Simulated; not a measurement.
Values are calculated unless marked as measured or tabulated.
Md77+, configuration [Ar] 3d6 (the NIST ground configuration).

Code: a radial shooting solver on a logarithmic mesh with Libxc functionals. Model: scalar-relativistic Kohn-Sham, LDA (Slater exchange, VWN5 correlation), spin-polarised, spherical densities, finite nucleus; open shells are filled with parallel spins first (spin-orbit coupling, left out, can overturn this in heavy ions); Fermi nuclear charge, rms radius 5.89 fm (estimated from 0.836 A^(1/3) + 0.57 fm).

Energy parts (hartree):
part                       energy
total                 -28943.3740
kinetic                36845.2982
electron-nucleus      -68761.3745
Hartree                 3280.1996
exchange-correlation    -307.4972

Orbitals (lengths in bohr, moments of r in powers of bohr):
orbital  occ.  eigenvalue (hartree)  <1/r>       <r^4>      <r^2>
1s up       1             -5596.366  146.6   1.172e-07  0.0001989
1s down     1             -5596.334  146.6   1.172e-07  0.0001989
2s up       1             -1264.186  34.77  0.00001498   0.002911
2s down     1             -1263.259  34.79  0.00001495   0.002908
2p up       3             -1056.456  27.38  0.00001502   0.002742
2p down     3             -1055.608  27.39  0.00001498   0.002738
3s up       1             -474.6015  13.15   0.0004633    0.01763
3s down     1             -473.3863  13.13   0.0004651    0.01767
3p up       3             -416.5047  11.12   0.0005658    0.01921
3p down     3             -415.3548  11.10   0.0005686    0.01925
3d up       5             -377.7125  10.19   0.0004097    0.01565
3d down     1             -376.3098  10.18   0.0004128    0.01570

The highest occupied level is 3d down at -10239.9 eV. The density falls to 0.001 e/bohr^3 at r = 0.44 bohr. For comparison, the ionisation energy in NIST's Atomic Spectra Database is 10220 eV (theoretical). In exact Kohn-Sham theory the highest level is minus the ionisation energy, but local and semilocal functionals leave it too shallow, through self-interaction and a potential that decays too fast; potentials with the right tail come closer. Spin moment in Bohr magnetons: 4. The spin density at the nucleus is -582 e/bohr^3 (1s -129, 2s -1219, 3s 767). The electron density at the nucleus is 1.477e+07 e/bohr^3 (large components only).

Time and hardware: the calculation behind this took 0.13 s of wall time on one thread (processor not recorded).
